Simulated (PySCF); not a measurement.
Intended: C$_{4}$H$_{10}$In, doublet, geometry from GFN2-xTB (such geometries of metal compounds can be far from the true shape) (the spin is typed, not shown lowest) (all electrons, no relativity), B3LYP/STO-3G (PySCF).

PySCF was given this input:
```python
from pyscf import gto, scf, dft

mol = gto.M(
    atom='''
In    0.52255082    0.11091274    0.09546448
C    -0.95838512   -0.71695823    1.86304033
C    -0.70962100   -2.19533506    2.09301009
H    -1.96947651   -0.54010065    1.48625371
H    -0.81678652   -0.14472989    2.78228406
H    -0.81678652   -0.14472989    2.78228406
H     0.30234153   -2.36652019    2.46531725
H    -0.83238832   -2.75924332    1.16515931
H    -1.40770894   -2.61020520    2.82733321
C    -0.32756829    0.44693269   -2.17777208
C    -0.86797167    1.85804339   -2.30665015
H    -1.12384716   -0.29317635   -2.29476362
H     0.45050344    0.25202494   -2.91862042
H    -0.06947519    2.59339005   -2.18885308
H    -1.62751592    2.05432304   -1.54594336
H    -1.32935978    2.02341681   -3.28569579
''',
    basis='sto-3g',
    spin=1,
    verbose=5,
)

mf = dft.UKS(mol)
mf.xc = 'b3lyp'
mf.kernel()
```

The log (banner, timings and long lists left out):

```
Traceback (most recent call last):
  File "input.py", line 3, in <module>
  File "site-packages/pyscf/gto/mole.py", line 119, in M
  File "site-packages/pyscf/gto/mole.py", line 2604, in build
  File "site-packages/pyscf/gto/mole.py", line 2392, in nelec
RuntimeError: Electron number 84 and spin 1 are not consistent
Note mol.spin = 2S = Nalpha - Nbeta, not 2S+1
```

### Question
What went wrong, and how is it mended?

### Answer
The line of atom 5 was pasted twice. The program stops before any SCF cycle: `RuntimeError: Electron number 84 and spin 1 are not consistent`. Mend: delete the second copy.
```diff
-H    -0.81678652   -0.14472989    2.78228406
```
The mended run converges to -5841.33074 Eh.
